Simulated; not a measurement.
Born–Oppenheimer molecular dynamics of CH$_{8}$AlB$_{2}$N (13 atoms, charge 0, multiplicity 1). It goes on from the last frame of an earlier run, with new velocities.

These are results of an electronic-structure code, RKS PBE/STO-3G, not measurements.

```json
{
  "ensemble": "NVE (velocity Verlet)",
  "time step": "0.25 fs",
  "steps asked": "250",
  "starting velocities drawn for": "500 K",
  "masses": "H 2.014 u",
  "seed": "458579"
}
```

Frames 2.5 fs apart, positions in Å.

Velocities at 0.0 fs (Å/ps):

```
B -2.42 -0.80 -3.44
C -7.97 -5.04 4.12
Al 1.22 0.15 -3.46
B 0.10 4.99 6.06
N 7.38 -0.55 -2.67
H 13.21 0.10 -13.47
H 1.53 9.30 14.39
H 0.47 19.54 -10.34
H -17.87 -9.75 11.93
H 1.56 -36.41 15.61
H 26.01 2.33 13.76
H -15.40 3.46 -4.78
H -17.15 20.79 -0.88
```

```xyz
13
Properties=species:S:1:pos:R:3 time_fs=0.0 energy_less_start_eV=0.000 T=500
B -1.299 0.713 0.990
C -0.485 0.261 -0.235
Al 0.860 1.709 -0.199
B 0.414 -0.960 0.029
N 0.248 -2.221 -0.618
H -0.915 0.490 2.011
H -2.320 1.248 0.820
H -1.028 0.277 -1.274
H 1.468 2.197 1.038
H 1.285 2.400 -1.494
H 1.290 -0.872 0.786
H 0.796 -3.105 -0.373
H -0.262 -2.310 -1.548
13
Properties=species:S:1:pos:R:3 time_fs=2.5 energy_less_start_eV=-0.021 T=515
B -1.305 0.710 0.975
C -0.508 0.251 -0.230
Al 0.862 1.709 -0.208
B 0.416 -0.952 0.043
N 0.266 -2.220 -0.625
H -0.872 0.488 2.009
H -2.322 1.275 0.858
H -1.016 0.325 -1.270
H 1.429 2.176 1.081
H 1.288 2.308 -1.460
H 1.352 -0.870 0.826
H 0.757 -3.090 -0.389
H -0.302 -2.262 -1.535
13
Properties=species:S:1:pos:R:3 time_fs=5.0 energy_less_start_eV=0.030 T=479
B -1.310 0.706 0.952
C -0.533 0.247 -0.236
Al 0.862 1.706 -0.215
B 0.425 -0.955 0.057
N 0.281 -2.207 -0.636
H -0.822 0.485 2.041
H -2.330 1.308 0.896
H -0.989 0.363 -1.222
H 1.397 2.159 1.138
H 1.300 2.225 -1.465
H 1.385 -0.875 0.859
H 0.736 -3.093 -0.405
H -0.334 -2.227 -1.489
13
Properties=species:S:1:pos:R:3 time_fs=7.5 energy_less_start_eV=0.105 T=426
B -1.313 0.703 0.937
C -0.553 0.249 -0.243
Al 0.859 1.700 -0.215
B 0.441 -0.965 0.072
N 0.293 -2.182 -0.645
H -0.788 0.491 2.056
H -2.335 1.337 0.931
H -0.974 0.388 -1.189
H 1.366 2.143 1.184
H 1.329 2.163 -1.525
H 1.373 -0.885 0.870
H 0.733 -3.118 -0.421
H -0.369 -2.207 -1.433
13
Properties=species:S:1:pos:R:3 time_fs=10.0 energy_less_start_eV=0.017 T=488
B -1.314 0.702 0.937
C -0.559 0.252 -0.246
Al 0.855 1.692 -0.211
B 0.461 -0.977 0.085
N 0.307 -2.153 -0.650
H -0.783 0.506 2.030
H -2.326 1.355 0.959
H -0.993 0.400 -1.221
H 1.333 2.125 1.203
H 1.366 2.110 -1.611
H 1.328 -0.899 0.867
H 0.730 -3.126 -0.443
H -0.422 -2.202 -1.391
13
Properties=species:S:1:pos:R:3 time_fs=12.5 energy_less_start_eV=0.115 T=419
B -1.314 0.705 0.950
C -0.554 0.256 -0.247
Al 0.849 1.683 -0.204
B 0.474 -0.984 0.092
N 0.324 -2.129 -0.654
H -0.799 0.526 1.977
H -2.303 1.359 0.978
H -1.028 0.394 -1.284
H 1.301 2.109 1.193
H 1.398 2.055 -1.677
H 1.284 -0.915 0.877
H 0.719 -3.096 -0.473
H -0.483 -2.204 -1.354
13
Properties=species:S:1:pos:R:3 time_fs=15.0 energy_less_start_eV=0.269 T=311
B -1.314 0.712 0.964
C -0.544 0.261 -0.255
Al 0.844 1.673 -0.200
B 0.477 -0.981 0.091
N 0.336 -2.112 -0.662
H -0.816 0.541 1.944
H -2.281 1.355 0.986
H -1.049 0.362 -1.315
H 1.274 2.100 1.166
H 1.415 1.994 -1.692
H 1.269 -0.929 0.921
H 0.714 -3.049 -0.503
H -0.523 -2.205 -1.303
13
Properties=species:S:1:pos:R:3 time_fs=17.5 energy_less_start_eV=0.052 T=463
B -1.313 0.720 0.970
C -0.534 0.266 -0.268
Al 0.839 1.661 -0.199
B 0.470 -0.966 0.086
N 0.339 -2.098 -0.677
H -0.810 0.545 1.970
H -2.276 1.355 0.983
H -1.042 0.309 -1.290
H 1.259 2.104 1.141
H 1.415 1.929 -1.651
H 1.274 -0.942 0.985
H 0.734 -3.028 -0.520
H -0.535 -2.200 -1.240
13
Properties=species:S:1:pos:R:3 time_fs=20.0 energy_less_start_eV=-0.023 T=516
B -1.307 0.728 0.967
C -0.525 0.270 -0.281
Al 0.833 1.647 -0.202
B 0.461 -0.940 0.084
N 0.338 -2.086 -0.696
H -0.791 0.541 2.038
H -2.294 1.361 0.971
H -1.020 0.244 -1.234
H 1.260 2.126 1.130
H 1.404 1.867 -1.571
H 1.269 -0.950 1.031
H 0.777 -3.032 -0.524
H -0.545 -2.193 -1.193
13
Properties=species:S:1:pos:R:3 time_fs=22.5 energy_less_start_eV=0.160 T=388
B -1.294 0.734 0.964
C -0.516 0.273 -0.281
Al 0.828 1.632 -0.205
B 0.455 -0.911 0.088
N 0.339 -2.077 -0.712
H -0.782 0.540 2.093
H -2.322 1.365 0.950
H -1.011 0.174 -1.207
H 1.272 2.163 1.131
H 1.402 1.817 -1.495
H 1.240 -0.950 1.038
H 0.821 -3.023 -0.524
H -0.580 -2.193 -1.180
13
Properties=species:S:1:pos:R:3 time_fs=25.0 energy_less_start_eV=0.167 T=382
B -1.278 0.741 0.967
C -0.506 0.275 -0.267
Al 0.821 1.616 -0.205
B 0.451 -0.886 0.094
N 0.343 -2.070 -0.724
H -0.795 0.550 2.102
H -2.336 1.355 0.922
H -1.027 0.107 -1.227
H 1.288 2.209 1.129
H 1.428 1.786 -1.471
H 1.194 -0.939 1.010
H 0.848 -2.982 -0.526
H -0.618 -2.202 -1.191
13
Properties=species:S:1:pos:R:3 time_fs=27.5 energy_less_start_eV=0.150 T=395
B -1.262 0.749 0.976
C -0.504 0.274 -0.248
Al 0.814 1.600 -0.199
B 0.446 -0.873 0.096
N 0.343 -2.060 -0.733
H -0.825 0.571 2.066
H -2.324 1.325 0.891
H -1.044 0.056 -1.248
H 1.299 2.254 1.112
H 1.486 1.774 -1.507
H 1.158 -0.917 0.976
H 0.862 -2.930 -0.526
H -0.617 -2.217 -1.204
```

Of the whole run (62 fs, mean temperature of the second half 432 K): The conserved energy stayed within 0.028 meV per atom of its start (net change 0.021 meV per atom), so the integration is sound. A run of 0.062 ps of so small a system gives no equilibrium averages. Limits of this set-up: minimal basis.

Time of the run: 22 min on 1 thread of Intel(R) Xeon(R) Processor @ 2.50GHz (Skylake/Cascade Lake), with other jobs on the host, peak memory 0.094 GiB.
